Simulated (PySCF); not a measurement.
Several compounds and their computed core spectra got separated.

Level of theory: delta-SCF UKS SCAN, pcX-2 on the ionised atom, pcseg-1 elsewhere, spin-free X2C in PySCF. Geometries: PBE0-D3(BJ)/def2-SVP; isolated species, one conformer each.

Line lists (1s up to Mg, 2p3/2 beyond; areas count atoms within a level, one atom standing for each set equivalent by bonding):
1. C 1s: 289.14 (area 1), 289.43 (area 1), 290.36 (area 1), 290.38 (area 1), 290.50 (area 1), 290.52 (area 1), 290.58 (area 1) eV; Si 2p3/2: 106.30 eV
2. C 1s: 290.07 (area 1), 290.68 (area 1), 290.76 (area 1), 290.79 (area 1), 291.96 (area 1) eV; O 1s: 536.31 (area 1), 539.04 (area 1) eV; P 2p3/2: 138.75 eV
3. C 1s: 289.79 (area 1), 289.85 (area 1), 289.97 (area 1), 290.47 (area 1) eV; Si 2p3/2: 105.75 (area 1), 105.78 (area 1) eV; P 2p3/2: 135.90 eV

Structures:
A. `C[Si@@H]1CCC[Si@@H]1P`
B. `CCCC1=C[SiH2]C=C1`
C. `C=C[P@](=O)(O)C#CC`

Task: Which list belongs to which compound?

Result: 
- 1 = B: no other candidate has this set of levels. C 1s: 289.14 alkene CH carbon, 289.43 alkene CH carbon, 290.36 alkene CH carbon, 290.38 fully substituted alkene carbon, 290.50 chain CH2 carbon, 290.52 allylic carbon, 290.58 methyl carbon; Si 2p3/2: 106.30 SiH2 silicon.
- 2 = C: no other candidate has this set of levels. C 1s: 290.07 alkyne carbon, 290.68 alkene CH carbon, 290.76 terminal =CH2 carbon, 290.79 alkyne carbon, 291.96 propargylic carbon; O 1s: 536.31 phosphoryl oxygen, 539.04 hydroxyl oxygen; P 2p3/2: 138.75 phosphoryl phosphorus.
- 3 = A: no other candidate has this set of levels. C 1s: 289.79 sp3 carbon bound to silicon, 289.85 sp3 carbon bound to silicon, 289.97 Si-methyl carbon, 290.47 ring CH2 carbon; Si 2p3/2: 105.75 SiH silicon, 105.78 SiH silicon; P 2p3/2: 135.90 three-coordinate phosphorus.

For 2p shells one spin-free hole was relaxed; a mean-field spin–orbit operator and the ground-state splitting of the three 2p orbitals were then diagonalised within the shell. The shell's mean is (2 × 2p3/2 + 2p1/2)/3, and the degeneracies 2j + 1 give areas of 2:1. 3 of these hole states are spin-contaminated (⟨S²⟩ up to 0.95, against 0.75; counted from 0.85) and less certain.

Run times: 3 timed runs behind this (inputs of 15 to 20 atoms) needed 2.7 to 8.8 min of wall time each, on one thread of Arm Neoverse N1 or Intel Xeon at 2.5 GHz (where recorded). Some hosts were shared, so the times are rough.
